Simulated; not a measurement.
Reactions of `C[SiH](Cl)CF`.

Calculated with an electronic-structure code (gas phase, PBE0-D4/def2-TZVP geometries, no zero-point term in ΔE). CCSD(T)/CBS adds triple-zeta CCSD(T) − MP2 to the extrapolated MP2 energy (def2 sets, frozen cores). This one scheme is used for every species, atoms too. No spin–orbit coupling; open shells (•) take unrestricted orbitals. Spin–orbit coupling would lower the free atoms: a little for C, Cl, F, Si. def2 core potentials past Kr. Bonds to I are less sure, by a few kJ/mol each and by 10 to 20 or more in all where they break to atoms, as the def2 sets lack core-valence functions. One conformer a species, not always the lowest.

Q: Order these by ΔE at CCSD(T)/CBS, lowest first. (An estimate is asked.)
A. `C[SiH](Cl)CF` → `CCF` + `[SiH]Cl`
B. `C[SiH](Cl)CF` + SiH₄ → `FC[SiH]([SiH3])Cl` + CH₄
C. `C[SiH](Cl)CF` + HI → `C[SiH](Cl)I` + `CF`
D. `C[SiH](Cl)CF` + `OB(O)[SiH3]` → `OB([SiH3])OCF` + `C[SiH2]Cl`
E. `C[SiH](Cl)CF` + HCl → `C[SiH](Cl)CCl` + H–F
F. `C[SiH](Cl)CF` + HCl → `C[SiH](Cl)Cl` + `CF`
G. `C[SiH](Cl)CF` → `[CH2]F`• + `C[SiH]Cl`•
H. `C[SiH](Cl)CF` → 2 C• + Cl• + F• + 6 H• + Si•

A: F (-1.22 eV), C (-1.11 eV), E (-0.49 eV), B (+0.06 eV), D (+0.35 eV), A (+2.23 eV), G (+3.88 eV), H (+41.27 eV).

Largest T1 diagnostic: 0.015, for `[CH2]F`•.

Wall-clock times of runs on species here (2 to 12 atoms): PBE0-D4/def2-TZVP vibrational analysis (14 runs), 1.2 s to 1.9 min each; PBE0-D4/def2-TZVP relaxation (18 runs), 0.65 s to 1.9 min each. They ran on 2 to 4 threads of various AMD EPYC, Arm Neoverse and Intel Xeon processors (where recorded). Some hosts were shared with other jobs. The program was a development build.
